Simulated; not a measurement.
Isolated molecules relaxed with PBE0-D4/def2-TZVP; ΔE leaves out vibrations. CCSD(T)/CBS adds triple-zeta CCSD(T) − MP2 to the extrapolated MP2 energy (def2 sets, frozen cores). This one scheme is used for every species. Functionals use def2-TZVPP. Each species was taken in one conformer, which may not be the lowest.

`CC(C)[O][Al]([F])[Cl]` + `BO` → `BOC(C)C` + `[OH][Al]([F])[Cl]`  (substitution at a C–O bond)

```json
{"species": "`CC(C)[O][Al]([F])[Cl]`", "B2PLYP energy (Eh)": "-996.13077"}
{"species": "`BO`", "B2PLYP energy (Eh)": "-101.87466"}
{"species": "`BOC(C)C`", "B2PLYP energy (Eh)": "-219.73510"}
{"species": "`[OH][Al]([F])[Cl]`", "B2PLYP energy (Eh)": "-878.27449"}
```

Problem. Work out ΔE.

Solution. ΔE = (-219.73510) + (-878.27449) − (-996.13077) − (-101.87466) = -0.00416 Eh = -2.6 kcal/mol. CCSD(T)/CBS gives -2.6 kcal/mol.

Largest T1 diagnostic among the species: 0.014.

The D4 term adds +1.0 kcal/mol with B3LYP and +0.6 kcal/mol with PBE0; it sums over pairs of atoms, weighted by their polarisabilities, and B3LYP, whose exchange is more repulsive, gets the larger term.

B3LYP here is the variant with VWN-RPA as its local correlation; programs differ in this.

Wall times of runs on species here: PBE0-D4/def2-TZVP vibrational analysis (3 runs), 13 s to 2.8 min each. They ran on 2 to 4 threads of AMD EPYC 7R13 (where recorded). Some shared hosts; development build.
